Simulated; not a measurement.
Geometry optimisation, RKS r2SCAN/def2-SVP.

input.yaml

```yaml
crystal:
  periodic: [false, false, false]
  atoms:
    - { symbol: C, position_ang: [-0.4896, 2.3034, -0.5312] }
    - { symbol: "N", position_ang: [-0.3073, 1.3644, 0.2495] }
    - { symbol: Al, position_ang: [0.0345, -0.3865, -0.3991] }
    - { symbol: C, position_ang: [-0.07127, -0.74356, -2.37689] }
    - { symbol: H, position_ang: [-0.5323, 2.2081, -1.639] }
    - { symbol: H, position_ang: [-0.7446, 3.347, -0.1355] }
    - { symbol: H, position_ang: [0.24126, -1.59809, 0.59572] }
    - { symbol: H, position_ang: [0.15978, -1.80345, -2.55802] }
    - { symbol: H, position_ang: [0.77541, -0.07213, -2.87923] }
    - { symbol: H, position_ang: [-0.99381, -0.43554, -2.81501] }
basis:
  gaussian: { orbitals: def2-SVP }
hamiltonian:
  xc: r2scan
relax:
  f_tol: 0.015
  max_steps: 40
```

Launched with:

```bash
$ dft run input.yaml --threads 2 --pin off --max-ram 3072MiB --backend cpu --events-out ev --progress --plain --runs-dir out
```

**Question.** Where does it end, and by what steps?

**Answer.** The run ended unconverged. The force dipped under the threshold on the way, but the program's further checks kept it going. After 39 steps the energy has fallen by 0.720 eV; H5 moved furthest, 1.81 Å.

```json
{"step": "0", "energy less start (eV)": "0.0000", "largest force component (eV/Å)": "2.917", "accepted": "yes"}
{"step": "2", "energy less start (eV)": "-0.2267", "largest force component (eV/Å)": "1.426", "accepted": "yes"}
{"step": "4", "energy less start (eV)": "-0.3009", "largest force component (eV/Å)": "0.106", "accepted": "yes"}
{"step": "6", "energy less start (eV)": "-0.3089", "largest force component (eV/Å)": "0.353", "accepted": "yes"}
{"step": "8", "energy less start (eV)": "-0.3193", "largest force component (eV/Å)": "0.650", "accepted": "yes"}
{"step": "10", "energy less start (eV)": "-0.4329", "largest force component (eV/Å)": "0.665", "accepted": "yes"}
{"step": "12", "energy less start (eV)": "-0.5551", "largest force component (eV/Å)": "0.504", "accepted": "yes"}
{"step": "14", "energy less start (eV)": "-0.6505", "largest force component (eV/Å)": "0.931", "accepted": "yes"}
{"step": "16", "energy less start (eV)": "-0.6681", "largest force component (eV/Å)": "0.921", "accepted": "no"}
{"step": "18", "energy less start (eV)": "-0.7001", "largest force component (eV/Å)": "0.154", "accepted": "yes"}
{"step": "20", "energy less start (eV)": "-0.7081", "largest force component (eV/Å)": "0.099", "accepted": "yes"}
{"step": "22", "energy less start (eV)": "-0.7136", "largest force component (eV/Å)": "0.025", "accepted": "yes"}
{"step": "24", "energy less start (eV)": "-0.7152", "largest force component (eV/Å)": "0.012", "accepted": "yes"}
{"step": "26", "energy less start (eV)": "-0.7017", "largest force component (eV/Å)": "0.582", "accepted": "no"}
{"step": "28", "energy less start (eV)": "-0.7177", "largest force component (eV/Å)": "0.072", "accepted": "yes"}
{"step": "30", "energy less start (eV)": "-0.7185", "largest force component (eV/Å)": "0.079", "accepted": "yes"}
{"step": "32", "energy less start (eV)": "-0.7187", "largest force component (eV/Å)": "0.100", "accepted": "no"}
{"step": "34", "energy less start (eV)": "-0.7191", "largest force component (eV/Å)": "0.091", "accepted": "no"}
{"step": "36", "energy less start (eV)": "-0.7195", "largest force component (eV/Å)": "0.020", "accepted": "yes"}
{"step": "38", "energy less start (eV)": "-0.7195", "largest force component (eV/Å)": "0.020", "accepted": "yes"}
{"step": "39", "energy less start (eV)": "-0.7196", "largest force component (eV/Å)": "0.015", "accepted": "yes"}
```

```xyz
10
Properties=species:S:1:pos:R:3
C -0.575 2.603 -0.291
N -0.250 1.411 -0.485
Al 0.215 -0.269 -0.757
C -0.138 -1.093 -2.490
H 0.107 3.458 -0.501
H -1.572 2.900 0.108
H 0.901 -0.996 0.474
H -0.784 -1.982 -2.387
H 0.797 -1.445 -2.963
H -0.629 -0.403 -3.197
```

Time of the run: 34 s on 2 threads of AMD EPYC 9R45 96-Core Processor (Zen 5), with other jobs on the host, peak memory 0.16 GiB.
